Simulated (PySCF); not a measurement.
Isomers of C6H4F2, mass 114.028 u with the commonest isotopes. Computed with PySCF, PBE0-D3(BJ)/def2-SVP geometry optimisation, gas phase. One conformer each, none proved a minimum here; rigid rotors.

**Question.** Order these by rotational constant B, largest first.
A. `Fc1cccc(F)c1` (metadifluorobenzene)
B. `CC(F)=C=C=C=CF`
C. `FC1=CC=C(F)C=C1`
D. `[CH:1]#[C:2]/[CH:3]=[C:4](\[F:5])[C:6](=[CH2:7])[F:8]` with C3–C4–C6–C7 180°
E. `[CH:1]#[C:2][C:3]1=[CH:4][C@H:5]1[CH:6]([F:7])[F:8]` with C4–C5–C6–F7 151°
F. `Fc1ccccc1F`

**Answer.** F (2231 MHz), A (1763 MHz), C (1428 MHz), D (1213 MHz), E (1185 MHz), B (616.9 MHz).

**Question.** Order these by out-of-plane moment Σ m c² = (Ia + Ib − Ic)/2, smallest first.
A. `CC(F)=C=C=C=CF`
B. `[CH:1]#[C:2][C:3]1=[CH:4][C@H:5]1[CH:6]([F:7])[F:8]` with C4–C5–C6–F7 151°
C. `FC1=CC=CC=C1F`

**Answer.** C (0.00 u·Å²), B (9.57 u·Å²), A (14.18 u·Å²).

**Question.** Order these by dipole moment, smallest first.
A. `[CH:1]#[C:2]/[CH:3]=[C:4](\[F:5])[C:6](=[CH2:7])[F:8]` with C3–C4–C6–C7 180°
B. `c1cc(ccc1F)F`
C. `Fc1ccccc1F`
D. `c1c(F)cc(F)cc1` (metadifluorobenzene)
E. `[CH:1]#[C:2][C:3]1=[CH:4][C@H:5]1[CH:6]([F:7])[F:8]` with C4–C5–C6–F7 151°

**Answer.** B (0.00 D), A (0.45 D), D (1.34 D), C (2.28 D), E (2.59 D).

```tsv
SMILES	point group	Ia (u·Å²)	Ib (u·Å²)	Ic (u·Å²)	κ	μa (D)	μb (D)	μc (D)
Fc1ccccc1F	C2v	154.15	226.57	380.72	-0.07	2.27	0.00	0.00
Fc1cccc(F)c1	C2v	134.45	286.66	421.11	-0.56	0.00	1.34	0.00
C#C/C=C(\F)C(=C)F	Cs	104.25	416.72	520.96	-0.87	0.40	0.20	0.01
CC(F)=C=C=C=CF	C1	63.72	819.28	854.65	-0.99	1.18	1.61	1.03
C#CC1=C[C@H]1C(F)F	C1	114.75	426.46	522.07	-0.87	2.23	1.18	0.60
Fc1ccc(F)cc1	D2h	89.16	353.78	442.94	-0.87	0.00	0.00	0.00
```

Timing: 6 timed runs behind this (PBE0-D3(BJ)/def2-SVP geometry optimisation; inputs of 12 atoms) took 24 s to 3.3 min of wall time each (median 33 s), on one thread of various AMD EPYC and Arm Neoverse processors (where recorded). Some hosts were shared, so the times are rough.
